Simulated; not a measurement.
A set of 12 reactions (ligand exchange), with CCSD(T)/CBS values in kJ/mol:

| reaction | ΔE |
| --- | --- |
| `B[SiH2]COC` + H–F → `COC[SiH2]F` + BH₃ | -141.6 |
| `O[SiH2][GaH][OH]` + `C[SiH](O)O` → `C[SiH](O)O[SiH2]O` + `[OH][GaH2]` | -117.3 |
| `OBN[SiH3]` + `[NH2][SnH2][OH]` → `[OH][SnH2][NH][SiH3]` + `NBO` | -19.6 |
| `N/[C]([AlH2])=C\C=O` + `C=CCO` → `C=CC[O][AlH2]` + `N/C=C/C=O` | -146.7 |
| `C[N](C)[In]([OH])[Cl]` + NH₃ → `C[N](C)[In]([NH2])[Cl]` + H₂O | 16.5 |
| `CC[N]([GeH3])[SiH2]Cl` + `CO[SiH](O)F` → `CO[SiH](F)[O][GeH3]` + `CCN[SiH2]Cl` | -28.6 |
| `[SiH3]C1(Cl)[SiH2][SiH2]1` + `OCS` → `[SiH3]OCS` + `ClC1[SiH2][SiH2]1` | -67.7 |
| `[SiH3]B[CH2][SnH3]` + `NB(N)O` → `NB(N)O[SiH3]` + `B[CH2][SnH3]` | -104.5 |
| `FB(F)N[SiH3]` + `CN[SiH2]Cl` → `CN([SiH3])[SiH2]Cl` + `NB(F)F` | -8.4 |
| `N#[C][Ga]([F])[F]` + HI → `[F][Ga]([F])[I]` + `C#N` | -98.2 |
| `C[O][GeH]([F])[F]` + `O[SiH3]` → `[F][GeH]([F])[O][SiH3]` + CH₃OH | -11.8 |
| `[CH3][Nb](=[NH])([NH2])[F]` + H–F → `[CH3][Nb](=[NH])([F])[F]` + NH₃ | -72.7 |

Isolated molecules relaxed with PBE0-D4/def2-TZVP; ΔE leaves out vibrations. CCSD(T)/CBS adds triple-zeta CCSD(T) − MP2 to the extrapolated MP2 energy (def2 sets, frozen cores). This one scheme is used for every species. Double bonds are as drawn, so ΔE can hold a change between cis and trans. DFT in def2-TZVPP. B3LYP here is the variant with VWN-RPA as its local correlation; programs differ in this. def2 core potentials past Kr. For Ga, Ge, I, In, Nb, Sn outer-core shells are correlated without core-valence functions, which leaves a few kJ/mol of doubt a bond. Scalar relativity is left out up to krypton. One conformer a species, not always the lowest. Close contacts that the SMILES don't draw, and that count in the energies: H···Si 1.61 Å in `[SiH3]C1(Cl)[SiH2][SiH2]1`; H···Si 1.61 Å in `ClC1[SiH2][SiH2]1`.

Problem. Give the mean, mean absolute and largest difference (level minus CCSD(T)/CBS, kJ/mol) for: r2SCAN-D4, PBE0-D4, B3LYP-D4, ωB97X-V, PBE, r2SCAN, B3LYP, HF/def2-TZVPP, MP2/def2-TZVPP, CCSD/def2-TZVPP, CCSD(T)/def2-TZVPP, HF/def2-QZVPP, MP2/def2-QZVPP, MP2/CBS(def2). (Estimate.)

Solution. The program gave:
| level | mean | mean absolute | largest |
| --- | --- | --- | --- |
| r2SCAN-D4 | -1.6 | 4.4 | -17.6 |
| PBE0-D4 | 2.9 | 5.2 | 13.3 |
| B3LYP-D4 | -2.8 | 3.9 | -12.0 |
| ωB97X-V | -2.1 | 4.2 | -17.2 |
| PBE | 5.3 | 8.9 | 26.9 |
| r2SCAN | -1.7 | 5.1 | -18.8 |
| B3LYP | -4.1 | 8.3 | -18.5 |
| HF/def2-TZVPP | -14.3 | 17.6 | -32.2 |
| MP2/def2-TZVPP | -1.5 | 3.4 | -8.0 |
| CCSD/def2-TZVPP | -1.9 | 3.9 | 9.5 |
| CCSD(T)/def2-TZVPP | 0.0 | 1.7 | 9.9 |
| HF/def2-QZVPP | -15.4 | 18.7 | -34.1 |
| MP2/def2-QZVPP | -1.9 | 3.4 | -7.3 |
| MP2/CBS(def2) | -1.6 | 3.6 | -6.3 |

The largest T1 diagnostic in the set is 0.020, for `[CH3][Nb](=[NH])([NH2])[F]` (customary mark 0.02).

CCSD(T)/CBS is a level of theory with its own doubt, and the functionals carry their triple-zeta basis error, so these figures describe this set and don't rank the functionals.

Wall times of runs on species here (2 to 16 atoms): PBE0-D4/def2-TZVPP single point (46 runs), 0.15 to 5 s each on 2 to 4 threads, plus one NVIDIA H100 GPU for 5 of the runs; r2SCAN-D4/def2-TZVPP single point (46 runs), 0.45 to 8.5 s each on 2 to 4 threads, plus one NVIDIA H100 GPU for 5 of the runs; CCSD(T)/def2-QZVPP single point (11 runs), 0.75 to 87 s each on 2 threads, plus one NVIDIA H100 GPU for 4 of the runs; MP2/def2-QZVPP single point (35 runs), 3.7 to 86 s each on 2 to 4 threads, plus one NVIDIA H100 GPU for 5 of the runs; PBE0-D4/def2-TZVP relaxation (46 runs), 0.76 s to 2.1 min each on 2 to 4 threads, plus one NVIDIA H100 GPU for 7 of the runs; PBE0-D4/def2-TZVP vibrational analysis (36 runs), 0.8 s to 3.9 min each on 2 to 4 threads, plus one NVIDIA H100 GPU for 4 of the runs. They ran on various AMD EPYC, Arm Neoverse and Intel Xeon processors (where recorded). Some hosts and some GPUs were shared, so the times are rough. The program was a development build.
